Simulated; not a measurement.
**Two structures, one formula**

Two isomers of C$_{2}$H$_{5}$LiSi, closed shell, relaxed at PBE0-D4/def2-TZVP (vibrations not checked).

A:

```
atom    x (Å)    y (Å)    z (Å)
 Li1  -0.2079   1.6885  -1.8187
  C2  -0.2108   0.3927  -0.4688
  C3   1.0807   0.7387  -0.4652
 Si4  -0.8498  -0.8834   0.6812
  H5   1.5149   1.5170  -1.1540
  H6   1.8862   0.3500   0.1672
  H7   0.1775  -1.4832   1.5957
  H8  -1.4662  -2.0079  -0.0821
  H9  -1.9246  -0.3125   1.5447
```

B:

```
9
angstrom
Li -2.0768 -0.2651 2.3118
Si -0.4768 0.0399 0.5105
C -0.2045 1.6379 -0.0951
C 0.5863 -1.2469 -0.3960
H -0.7280 2.5014 0.3076
H 0.4894 1.8807 -0.8985
H 1.2445 -1.7749 0.3004
H 1.2049 -0.7699 -1.1606
H -0.0389 -2.0030 -0.8801
```

Program: an electronic-structure code. Basis: def2-TZVPP. Cores are frozen in the correlated methods. The outer core shell of Li, Na, Mg and K is correlated. B3LYP uses VWN-RPA correlation.

(1) Which structure is lower at CCSD(T), and by how much? (Judge from chemistry; the value comes from the calculation.)

(2) Do the other methods give the same order? (Judge from chemistry; the calculation decides.)

No T1 diagnostic of these runs exceeds 0.013. The restricted Hartree–Fock reference is unstable towards an unrestricted one at one or more of these structures.

## Answers

(1) The calculation gives: B, by 7.38 kcal/mol (electronic energy, against the other). By their contacts, A is C₂H₅LiSi ([SiH3][C]1[Li]2[H][CH]21) and B is C₂H₅LiSi ([Li][Si]([CH2])[CH3]).

(2) Computed: Not all: HF gives the other order.

```json
{"method": "PBE-D4", "E(B) − E(A) (kcal/mol)": "-10.09"}
{"method": "r2SCAN-D4", "E(B) − E(A) (kcal/mol)": "-7.69"}
{"method": "PBE0-D4", "E(B) − E(A) (kcal/mol)": "-8.99"}
{"method": "B3LYP-D4", "E(B) − E(A) (kcal/mol)": "-5.81"}
{"method": "wB97M-V", "E(B) − E(A) (kcal/mol)": "-5.50"}
{"method": "HF", "E(B) − E(A) (kcal/mol)": "0.09"}
{"method": "MP2", "E(B) − E(A) (kcal/mol)": "-7.22"}
{"method": "CCSD", "E(B) − E(A) (kcal/mol)": "-6.27"}
{"method": "CCSD(T)", "E(B) − E(A) (kcal/mol)": "-7.38"}
```

Labels in which every atom is bracketed show which atoms are joined, not bond orders.

Wall time of the runs with 9 atoms in the input: PBE-D4/def2-TZVPP (2 runs), 2.3 to 2.4 s each; B3LYP-D4/def2-TZVPP (2 runs), 2.6 to 2.7 s each; PBE0-D4/def2-TZVPP (2 runs), 2.9 to 3.3 s each; r2SCAN-D4/def2-TZVPP (2 runs), 4.6 to 4.9 s each; wB97M-V/def2-TZVPP (2 runs), 9.5 to 10 s each; CCSD(T)/def2-TZVPP (2 runs), 42 to 44 s each. They ran on 2 threads of Arm Neoverse V1 or Arm Neoverse V2. Launch command: `dft run in.yaml --threads 2 --pin off --events-out ev --progress --plain --max-ram 4352MiB`. This isn't a like-for-like benchmark. The hosts were shared, and the program was a development build.
